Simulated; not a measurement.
Removal energies from the einsteinium ion Es11+, [Hg] 5f5 6p3, by Delta-SCF beside the eigenvalue of the level emptied. Method: scalar-relativistic Kohn-Sham, PBE, spin-polarised, spherical densities, finite nucleus; Fermi nuclear charge, rms radius of each element as measured or else 0.836 A^(1/3) + 0.57 fm; computed with a radial shooting solver on a logarithmic mesh with Libxc functionals. Open shells are filled with parallel spins first.

| removed from | final configuration | Delta-SCF (eV) | -eigenvalue (eV) |
|---|---|---|---|
| 6p | [Hg] 5f5 6p2 | 191.25 | 183.11 |
| 5f | [Hg] 5f4 6p3 | 195.92 | 184.48 |
| 6s | [Xe] 4f14 5d10 5f5 6s1 6p3 | 230.38 | 221.49 |
| 5d | [Xe] 4f14 5d9 5f5 6s2 6p3 | 328.49 | 315.84 |

Timing: 5 timed runs behind this needed 0.4 to 0.41 s of wall time each (median 0.4 s), on one thread (processor not recorded).
